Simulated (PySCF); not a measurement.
PySCF job for C3H4BrF, SMILES C/C(Br)=C\F, r2SCAN/def2-TZVP. Geometry optimised at PBE0-D3(BJ)/def2-SVP.

```python
import numpy as np
from pyscf import gto, scf, dft, lo
from pyscf.data import radii
from pyscf.prop.polarizability import rks as pol

mol = gto.M(
    atom='''
    C    -1.67245137    0.92246296    0.00000000
    C    -0.23495959    0.54206621   -0.00000000
    Br    0.16047994   -1.30539833    0.00000000
    C     0.79257822    1.39264960   -0.00000000
    F     0.59593122    2.70931959    0.00000000
    H    -2.18470899    0.52038429    0.88790795
    H    -1.76788603    2.01693296   -0.00000000
    H    -2.18470899    0.52038428   -0.88790795
    H     1.84612160    1.10429100    0.00000000
    ''',
    basis='def2-TZVP',
    charge=0,
    spin=0,
    symmetry=True,
    max_memory=1600,
    verbose=4,
)
mf = dft.RKS(mol, xc='r2scan').density_fit(auxbasis='def2-universal-jkfit')
mf.grids.level = 4
mf.conv_tol = 1e-10
mf.max_cycle = 100
mf.kernel()
mf.analyze()

# [left out here: the lines that compute and print the populations, bond orders and multipoles]
```

Log of the run:

```
PySCF version 2.14.0

[INPUT] verbose = 4
[INPUT] num. atoms = 9
[INPUT] num. electrons = 66
[INPUT] charge = 0
[INPUT] spin (= nelec alpha-beta = 2S) = 0
[INPUT] symmetry True subgroup None
[INPUT] Mole.unit = angstrom
[INPUT] Symbol           X                Y                Z      unit          X                Y                Z       unit  Magmom
[INPUT]  1 C     -1.672451370000   0.922462960000   0.000000000000 AA   -3.160475045954   1.743202354456   0.000000000000 Bohr   0.0
[INPUT]  2 C     -0.234959590000   0.542066210000   0.000000000000 AA   -0.444009275440   1.024356678281   0.000000000000 Bohr   0.0
[INPUT]  3 Br     0.160479940000  -1.305398330000   0.000000000000 AA    0.303263135087  -2.466845327165   0.000000000000 Bohr   0.0
[INPUT]  4 C      0.792578220000   1.392649600000   0.000000000000 AA    1.497755768095   2.631726331485   0.000000000000 Bohr   0.0
[INPUT]  5 F      0.595931220000   2.709319590000   0.000000000000 AA    1.126146794878   5.119872009019   0.000000000000 Bohr   0.0
[INPUT]  6 H     -2.184708990000   0.520384290000   0.887907950000 AA   -4.128501652975   0.983383787626   1.677902849324 Bohr   0.0
[INPUT]  7 H     -1.767886030000   2.016932960000   0.000000000000 AA   -3.340820416145   3.811450906008   0.000000000000 Bohr   0.0
[INPUT]  8 H     -2.184708990000   0.520384280000  -0.887907950000 AA   -4.128501652975   0.983383768729  -1.677902849324 Bohr   0.0
[INPUT]  9 H      1.846121600000   1.104291000000   0.000000000000 AA    3.488664216644   2.086807551822   0.000000000000 Bohr   0.0

nuclear repulsion = 309.873735778997
point group symmetry = Cs
symmetry origin: [ 8.58966393e-10 -2.57689919e-09  0.00000000e+00]
symmetry axis x: [1.00000000e+00 1.42839657e-09 9.72316076e-19]
symmetry axis y: [ 1.42839657e-09 -1.00000000e+00 -5.98063694e-11]
symmetry axis z: [ 2.44796925e-18 -5.98063694e-11  1.00000000e+00]
num. orbitals of irrep A' = 132
num. orbitals of irrep A" = 64
number of shells = 76
number of NR pGTOs = 319
number of NR cGTOs = 196
basis = def2-TZVP
ecp = {}


[settings echo left out]
init E= -2790.02514348196
HOMO (A") = -0.263512542904108  LUMO (A') = -0.0628354706201577  gap/eV = 5.46070
cycle= 1 E= -2790.61356105798  delta_E= -0.588  |g|= 0.547  |ddm|= 2.47
HOMO (A") = -0.193985387345744  LUMO (A') = -0.0147104410987211  gap/eV = 4.87832
cycle= 2 E= -2790.56223486158  delta_E= 0.0513  |g|= 0.76  |ddm|= 0.981
HOMO (A") = -0.218516842795454  LUMO (A") = -0.0255729012780002  gap/eV = 5.25027
cycle= 3 E= -2790.65372575371  delta_E= -0.0915  |g|= 0.137  |ddm|= 0.748
HOMO (A") = -0.223713129138179  LUMO (A") = -0.0291399399647645  gap/eV = 5.29461
cycle= 4 E= -2790.65678331796  delta_E= -0.00306  |g|= 0.0291  |ddm|= 0.121
HOMO (A") = -0.223446897787984  LUMO (A') = -0.0288219729385162  gap/eV = 5.29601
cycle= 5 E= -2790.65694030246  delta_E= -0.000157  |g|= 0.00876  |ddm|= 0.0229
HOMO (A") = -0.223614784595979  LUMO (A") = -0.0285884932785603  gap/eV = 5.30694
cycle= 6 E= -2790.65695912374  delta_E= -1.88e-05  |g|= 0.00302  |ddm|= 0.00987
HOMO (A") = -0.223474613591423  LUMO (A') = -0.0284565320449843  gap/eV = 5.30671
cycle= 7 E= -2790.65696152972  delta_E= -2.41e-06  |g|= 0.000656  |ddm|= 0.00291
HOMO (A") = -0.223532689668643  LUMO (A') = -0.0285380079881392  gap/eV = 5.30608
cycle= 8 E= -2790.6569616019  delta_E= -7.22e-08  |g|= 0.000333  |ddm|= 0.000648
HOMO (A") = -0.223529387464925  LUMO (A') = -0.028516298584222  gap/eV = 5.30658
cycle= 9 E= -2790.65696162456  delta_E= -2.27e-08  |g|= 0.000151  |ddm|= 0.000365
HOMO (A") = -0.223524329715094  LUMO (A') = -0.0285172076426008  gap/eV = 5.30641
cycle= 10 E= -2790.65696163046  delta_E= -5.9e-09  |g|= 2.37e-05  |ddm|= 0.000148
HOMO (A") = -0.223526498365493  LUMO (A') = -0.0285180428918537  gap/eV = 5.30645
cycle= 11 E= -2790.6569616306  delta_E= -1.42e-10  |g|= 6.14e-06  |ddm|= 3.12e-05
HOMO (A") = -0.223526127086492  LUMO (A') = -0.0285178053278301  gap/eV = 5.30645
cycle= 12 E= -2790.65696163062  delta_E= -1.82e-11  |g|= 6.79e-07  |ddm|= 7.63e-06
HOMO (A") = -0.22352619775678  LUMO (A') = -0.0285178824239694  gap/eV = 5.30645
Extra cycle  E= -2790.65696163061  delta_E= 5.91e-12  |g|= 9.83e-07  |ddm|= 1.5e-06
converged SCF energy = -2790.65696163061
**** SCF Summaries ****
Total Energy =                       -2790.656961630612841
Nuclear Repulsion Energy =             309.873735778996888
One-electron Energy =                -4494.694458163306081
Two-electron Energy =                 1394.163760753696351
Two-electron Coulomb Energy =         1513.599882034197890
DFT Exchange-Correlation Energy =     -119.436121280501609
HOMO-LUMO gap [eV] =                     5.306446545630982
Wave-function symmetry = A'
occupancy for each irrep:     A'   A"
                              25    8
**** MO energy ****
MO #1 (A' #1), energy= -482.232552139241 occ= 2
MO #2 (A' #2), energy= -62.3059561709248 occ= 2
MO #3 (A' #3), energy= -56.0873228651616 occ= 2
MO #4 (A" #1), energy= -56.0838184549473 occ= 2
[...]
pop of  0 C 3dx2-y2       0.00142
pop of  0 C 4dxy          0.00037
pop of  0 C 4dyz          0.00007
pop of  0 C 4dz^2         0.00011
pop of  0 C 4dxz          0.00020
pop of  0 C 4dx2-y2       0.00026
pop of  0 C 4f-3          0.00063
pop of  0 C 4f-2          0.00009
pop of  0 C 4f-1          0.00062
pop of  0 C 4f+0          0.00002
pop of  0 C 4f+1          0.00080
pop of  0 C 4f+2          0.00003
pop of  0 C 4f+3          0.00020
pop of  1 C 1s            1.99991
pop of  1 C 2s            1.00865
pop of  1 C 3s            0.00409
pop of  1 C 4s            0.00095
pop of  1 C 5s            0.00011
pop of  1 C 2px           1.03303
pop of  1 C 2py           0.88758
pop of  1 C 2pz           1.08798
pop of  1 C 3px           0.00366
pop of  1 C 3py           0.00459
pop of  1 C 3pz           0.00275
pop of  1 C 4px           0.00066
pop of  1 C 4py           0.00169
pop of  1 C 4pz           0.00030
pop of  1 C 3dxy          0.00232
pop of  1 C 3dyz          0.00170
pop of  1 C 3dz^2         0.00254
pop of  1 C 3dxz          0.00143
pop of  1 C 3dx2-y2       0.00150
pop of  1 C 4dxy          0.00032
pop of  1 C 4dyz          0.00022
pop of  1 C 4dz^2         0.00016
pop of  1 C 4dxz          0.00012
pop of  1 C 4dx2-y2       0.00054
pop of  1 C 4f-3          0.00097
pop of  1 C 4f-2          0.00003
pop of  1 C 4f-1          0.00064
pop of  1 C 4f+0          0.00061
pop of  1 C 4f+1          0.00065
pop of  1 C 4f+2          0.00004
pop of  1 C 4f+3          0.00046
pop of  2 Br 1s           1.99997
pop of  2 Br 2s           1.99931
pop of  2 Br 3s           1.99794
pop of  2 Br 4s           1.91418
pop of  2 Br 5s           0.00265
pop of  2 Br 6s           0.00168
pop of  2 Br 2px          1.99998
pop of  2 Br 2py          1.99998
pop of  2 Br 2pz          1.99998
pop of  2 Br 3px          1.99982
pop of  2 Br 3py          1.99968
pop of  2 Br 3pz          1.99982
pop of  2 Br 4px          1.94198
pop of  2 Br 4py          1.20799
pop of  2 Br 4pz          1.94646
pop of  2 Br 5px          0.00260
pop of  2 Br 5py          0.00461
pop of  2 Br 5pz          0.00126
pop of  2 Br 6px          0.00018
pop of  2 Br 6py          0.00031
pop of  2 Br 6pz          0.00017
pop of  2 Br 3dxy         1.99986
pop of  2 Br 3dyz         1.99987
pop of  2 Br 3dz^2        1.99988
pop of  2 Br 3dxz         1.99989
pop of  2 Br 3dx2-y2      1.99985
pop of  2 Br 4dxy         0.00164
pop of  2 Br 4dyz         0.00516
pop of  2 Br 4dz^2        0.00159
pop of  2 Br 4dxz         0.00026
pop of  2 Br 4dx2-y2      0.00386
pop of  2 Br 5dxy         0.00061
pop of  2 Br 5dyz         0.00008
pop of  2 Br 5dz^2        0.00003
pop of  2 Br 5dxz         0.00006
pop of  2 Br 5dx2-y2      0.00018
pop of  2 Br 6dxy         0.00004
pop of  2 Br 6dyz         0.00002
pop of  2 Br 6dz^2        0.00002
pop of  2 Br 6dxz         0.00001
pop of  2 Br 6dx2-y2      0.00003
pop of  2 Br 4f-3         0.00036
pop of  2 Br 4f-2         0.00005
pop of  2 Br 4f-1         0.00028
pop of  2 Br 4f+0         0.00015
pop of  2 Br 4f+1         0.00003
pop of  2 Br 4f+2         0.00021
pop of  2 Br 4f+3         0.00028
pop of  3 C 1s            1.99991
pop of  3 C 2s            0.97065
pop of  3 C 3s            0.00664
pop of  3 C 4s            0.00074
pop of  3 C 5s            0.00017
pop of  3 C 2px           1.09261
pop of  3 C 2py           0.70047
pop of  3 C 2pz           1.05386
pop of  3 C 3px           0.00661
pop of  3 C 3py           0.01186
pop of  3 C 3pz           0.00161
pop of  3 C 4px           0.00096
pop of  3 C 4py           0.00064
pop of  3 C 4pz           0.00007
pop of  3 C 3dxy          0.00438
pop of  3 C 3dyz          0.00401
pop of  3 C 3dz^2         0.00172
pop of  3 C 3dxz          0.00046
pop of  3 C 3dx2-y2       0.00162
pop of  3 C 4dxy          0.00011
pop of  3 C 4dyz          0.00007
pop of  3 C 4dz^2         0.00010
pop of  3 C 4dxz          0.00009
pop of  3 C 4dx2-y2       0.00086
pop of  3 C 4f-3          0.00084
pop of  3 C 4f-2          0.00001
pop of  3 C 4f-1          0.00048
pop of  3 C 4f+0          0.00045
pop of  3 C 4f+1          0.00075
pop of  3 C 4f+2          0.00012
pop of  3 C 4f+3          0.00058
pop of  4 F 1s            1.99996
pop of  4 F 2s            1.82735
pop of  4 F 3s            0.00416
pop of  4 F 4s            0.00058
pop of  4 F 5s            0.00002
pop of  4 F 2px           1.94650
pop of  4 F 2py           1.54744
pop of  4 F 2pz           1.90603
pop of  4 F 3px           0.00377
pop of  4 F 3py           0.00165
pop of  4 F 3pz           0.00180
pop of  4 F 4px           0.00023
pop of  4 F 4py           0.00024
pop of  4 F 4pz           0.00031
pop of  4 F 3dxy          0.00135
pop of  4 F 3dyz          0.00146
pop of  4 F 3dz^2         0.00115
pop of  4 F 3dxz          0.00003
pop of  4 F 3dx2-y2       0.00315
pop of  4 F 4dxy          0.00014
pop of  4 F 4dyz          0.00010
pop of  4 F 4dz^2         0.00015
pop of  4 F 4dxz          0.00001
pop of  4 F 4dx2-y2       0.00036
pop of  4 F 4f-3          0.00013
pop of  4 F 4f-2          0.00000
pop of  4 F 4f-1          0.00008
pop of  4 F 4f+0          0.00003
pop of  4 F 4f+1          0.00000
pop of  4 F 4f+2          0.00004
pop of  4 F 4f+3          0.00007
pop of  5 H 1s            0.85616
pop of  5 H 2s            0.00454
pop of  5 H 3s            0.00245
pop of  5 H 2px           0.00024
pop of  5 H 2py           0.00015
pop of  5 H 2pz           0.00044
pop of  6 H 1s            0.85205
pop of  6 H 2s            0.00499
pop of  6 H 3s            0.00246
pop of  6 H 2px           0.00011
pop of  6 H 2py           0.00069
pop of  6 H 2pz           0.00007
pop of  7 H 1s            0.85616
pop of  7 H 2s            0.00454
pop of  7 H 3s            0.00245
pop of  7 H 2px           0.00024
pop of  7 H 2py           0.00015
pop of  7 H 2pz           0.00044
pop of  8 H 1s            0.85612
pop of  8 H 2s            0.00686
pop of  8 H 3s            0.00316
pop of  8 H 2px           0.00095
pop of  8 H 2py           0.00038
pop of  8 H 2pz           0.00030
 [note: PySCF takes these on meta-Lowdin orbitals]
 ** Mulliken atomic charges  **
charge of    0C =     -0.34715
charge of    1C =     -0.05019
charge of    2Br =     -0.03485
charge of    3C =      0.13657
charge of    4F =     -0.24827
charge of    5H =      0.13603
charge of    6H =      0.13962
charge of    7H =      0.13603
charge of    8H =      0.13222
Dipole moment(X, Y, Z, Debye): -0.50403,  0.29677, -0.00000
Mulliken charges [-0.3064  0.007  -0.082   0.0534 -0.1938  0.1274  0.1339  0.1274  0.1332] spin [0. 0. 0. 0. 0. 0. 0. 0. 0.]
lowdin charges [-0.2863 -0.4724  0.3433 -0.309   0.1851  0.1357  0.1382  0.1357  0.1297] spin [0. 0. 0. 0. 0. 0. 0. 0. 0.]
meta_lowdin charges [-0.3472 -0.0502 -0.0348  0.1366 -0.2483  0.136   0.1396  0.136   0.1322] spin [0. 0. 0. 0. 0. 0. 0. 0. 0.]
IAO charges [-0.435  -0.0984  0.0085  0.12   -0.2584  0.1658  0.1692  0.1658  0.1624] spin [0. 0. 0. 0. 0. 0. 0. 0. 0.]
bond order C1-C2: Mayer 0.942, Wiberg (Lowdin) 1.315
bond order C1-Br3: Mayer -0.007, Wiberg (Lowdin) 0.150
bond order C2-Br3: Mayer 1.052, Wiberg (Lowdin) 1.564
bond order C1-C4: Mayer 0.012, Wiberg (Lowdin) 0.227
bond order C2-C4: Mayer 1.817, Wiberg (Lowdin) 1.998
bond order Br3-C4: Mayer 0.090, Wiberg (Lowdin) 0.266
bond order C2-F5: Mayer 0.019, Wiberg (Lowdin) 0.181
bond order C4-F5: Mayer 1.017, Wiberg (Lowdin) 1.766
bond order C1-H6: Mayer 0.957, Wiberg (Lowdin) 0.883
bond order C1-H7: Mayer 0.961, Wiberg (Lowdin) 0.877
bond order C1-H8: Mayer 0.957, Wiberg (Lowdin) 0.883
bond order C2-H9: Mayer -0.028, Wiberg (Lowdin) 0.114
bond order C4-H9: Mayer 0.975, Wiberg (Lowdin) 0.869
 [note: plain Lowdin charges and Wiberg (Lowdin) indices depend strongly on the basis; the positive F and the C-F index of 1.766 are artefacts of that partition in def2-TZVP]
dipole / D [-0.504   0.2968 -0.    ] traceless quadrupole (Buckingham) / D A [[ 5.4849 -1.3283  0.    ]
 [-1.3283 -4.1887  0.    ]
 [ 0.      0.     -1.2963]]
ESP charges [-0.3456  0.0422 -0.1054 -0.0462 -0.1001  0.134   0.1436  0.134   0.1436]
Isotropic polarizability 56.7364515753
Polarizability anisotropy 28.0113406438
 [note: in bohr^3; this anisotropy is from the diagonal elements only and leaves out the xy element, 2.32]
```

The run converged.

Cost: around 7 core-minutes (rough).
